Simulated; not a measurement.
Results of a calculation; reference values are marked as such.
Lv I, configuration [Rn] 5f14 6d10 7s2 7p4 (a chosen configuration; the ground configuration is not known). Code: a radial shooting solver on a logarithmic mesh with Libxc functionals. Model: scalar-relativistic Kohn-Sham, B86b exchange with PBE correlation, spin-polarised, spherical densities, finite nucleus; open shells are filled with parallel spins first (spin-orbit coupling, left out, can overturn this in heavy ions); Fermi nuclear charge, rms radius 6.12 fm (estimated from 0.836 A^(1/3) + 0.57 fm).

Radial electron density D(r) = 4 pi r^2 rho(r):

r (bohr)  D(r) (e/bohr)   spin D(r)
0.001829          135.5   -0.000163
0.002146          149.3   -0.000135
0.002518          162.2  -0.0000781
0.002955          173.4   0.0000219
0.003468          182.1    0.000185
0.00407           187.4    0.000437
0.004776          188.7    0.000813
0.005604          185.7     0.00136
0.006577          178.9     0.00212
0.007718          169.7     0.00316
0.009057          160.5     0.00450
0.01063           154.6     0.00616
0.01247           155.4     0.00805
0.01464           165.5     0.00995
0.01718           184.9      0.0115
0.02016           209.8      0.0121
0.02365           233.1      0.0111
0.02776           245.9     0.00813
0.03257           242.4     0.00358
0.03823           224.3    -0.00101
0.04486           203.0    -0.00298
0.05264           194.2    0.000120
0.06178           206.5     0.00819
0.07192           230.5      0.0163
0.0844            246.6      0.0182
0.09904           234.6      0.0102
0.1162            200.2  -0.0000799
0.1364            172.8     0.00189
0.1601            174.4      0.0193
0.1878            191.6      0.0323
0.2204            188.3      0.0201
0.2587            150.7   -0.000480
0.3035            104.9      0.0119
0.3562            82.31      0.0533
0.418             82.99      0.0601
0.4906            83.58      0.0113
0.5757            71.30    -0.00864
0.6756            53.06      0.0686
0.7928            38.74       0.162
0.9303            29.86       0.135
1.092             23.34     0.00130
1.281             17.34     -0.0581
1.503             12.09       0.104
1.764             8.092       0.439
2.07              5.343       0.761
2.43              3.531       0.907
2.851             2.311       0.838
3.346             1.445       0.626
3.927            0.8236       0.383
4.608            0.4098       0.191
5.407            0.1726      0.0769
6.346           0.05992      0.0246
7.447           0.01657     0.00598
8.739          0.003518     0.00103
10.26         0.0005529    0.000114

D(r) has 5 maxima, at r = 0.00463, 0.0291, 0.0858, 0.202, 0.460 bohr, and minima at 0.0113, 0.0522, 0.147, 0.377 bohr, inside which lie 1.76, 10.45, 30.32, 62.67 electrons.

The run behind this needed 0.43 s of wall time on one thread (processor not recorded).
